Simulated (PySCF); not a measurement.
magnesium atom (Mg), singlet.

The PySCF input:
```python
from pyscf import gto, scf, dft

mol = gto.Mole()
mol.atom = '''
    Mg    0.00000000    0.00000000    0.00000000
'''
mol.basis = '6-31g'
mol.verbose = 4
mol.build()

mf = dft.RKS(mol)
mf.xc = 'pbe'
mf.kernel()
```

Problem. Predict the total energy from PBE/6-31G.

Solution. -199.9290 Eh

Problem. What number of basis functions does PBE/6-31G give?

Solution. 13

Problem. Give the HOMO-LUMO gap at the level PBE/6-31G.

Solution. 3.40 eV
